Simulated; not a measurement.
All-electron atom: neutral neptunium in [Rn] 5f3.25 6d1.75 7s2 (fractional occupations, a model configuration).

Method: Dirac Kohn-Sham, BLYP, spin-unpolarised, spherical densities, point nucleus; open shells are shared between the two j in proportion to 2j + 1; computed with a radial shooting solver on a logarithmic mesh with Libxc functionals.

Energy parts (eV):
| part | energy |
|---|---|
| total | -785883.08 |
| kinetic | 970563.95 |
| electron-nucleus | -2035286.14 |
| Hartree | 292159.77 |
| exchange-correlation | -13320.66 |

Orbitals (lengths in bohr, moments of r in powers of bohr; r(max) is where P^2 peaks):
| orbital | occ. | eigenvalue (eV) | <1/r> | r(max) | <r^2> | <r> |
|---|---|---|---|---|---|---|
| 1s1/2 | 2 | -118951.8 | 125.6 | 0.007950 | 0.0002533 | 0.01342 |
| 2s1/2 | 2 | -22309.22 | 31.79 | 0.04771 | 0.003728 | 0.05554 |
| 2p1/2 | 2 | -21513.60 | 31.66 | 0.03396 | 0.002564 | 0.04493 |
| 2p3/2 | 4 | -17470.51 | 23.08 | 0.04303 | 0.003729 | 0.05531 |
| 3s1/2 | 2 | -5654.371 | 11.54 | 0.1348 | 0.02413 | 0.1447 |
| 3p1/2 | 2 | -5294.042 | 11.43 | 0.1247 | 0.02167 | 0.1359 |
| 3p3/2 | 4 | -4359.754 | 9.158 | 0.1427 | 0.02778 | 0.1546 |
| 3d3/2 | 4 | -3794.045 | 9.062 | 0.1096 | 0.02081 | 0.1332 |
| 3d5/2 | 6 | -3605.768 | 8.610 | 0.1144 | 0.02244 | 0.1387 |
| 4s1/2 | 2 | -1453.129 | 4.946 | 0.2998 | 0.1117 | 0.3143 |
| 4p1/2 | 2 | -1290.541 | 4.830 | 0.2957 | 0.1113 | 0.3125 |
| 4p3/2 | 4 | -1045.588 | 4.049 | 0.3305 | 0.1387 | 0.3494 |
| 4d3/2 | 4 | -788.1439 | 3.870 | 0.3181 | 0.1377 | 0.3457 |
| 4d5/2 | 6 | -743.2840 | 3.711 | 0.3281 | 0.1463 | 0.3566 |
| 4f5/2 | 6 | -404.7792 | 3.449 | 0.2783 | 0.1392 | 0.3448 |
| 4f7/2 | 8 | -392.9782 | 3.389 | 0.2826 | 0.1434 | 0.3502 |
| 5s1/2 | 2 | -327.7454 | 2.202 | 0.6212 | 0.4767 | 0.6529 |
| 5p1/2 | 2 | -264.1483 | 2.089 | 0.6387 | 0.5169 | 0.6785 |
| 5p3/2 | 4 | -205.2357 | 1.799 | 0.7107 | 0.6438 | 0.7574 |
| 5d3/2 | 4 | -112.3402 | 1.579 | 0.7658 | 0.8100 | 0.8447 |
| 5d5/2 | 6 | -103.5517 | 1.519 | 0.7892 | 0.8639 | 0.8723 |
| 5f5/2 | 1.39286 | -6.8416 | 0.9996 | 1.002 | 2.199 | 1.337 |
| 5f7/2 | 1.85714 | -5.8146 | 0.9731 | 1.021 | 2.345 | 1.377 |
| 6s1/2 | 2 | -51.6432 | 0.9369 | 1.313 | 2.276 | 1.428 |
| 6p1/2 | 2 | -32.8931 | 0.8313 | 1.428 | 2.845 | 1.591 |
| 6p3/2 | 4 | -22.9316 | 0.7079 | 1.620 | 3.764 | 1.828 |
| 6d3/2 | 0.7 | -3.0724 | 0.4439 | 2.222 | 10.29 | 2.935 |
| 6d5/2 | 1.05 | -2.4719 | 0.4146 | 2.342 | 11.90 | 3.146 |
| 7s1/2 | 2 | -4.4552 | 0.3234 | 3.323 | 17.21 | 3.897 |

The highest occupied level is 6d5/2 at -2.472 eV. The density falls to 0.001 e/bohr^3 at r = 5.33 bohr.

Time and hardware: the run behind this took 0.24 s of wall time on one thread (processor not recorded).
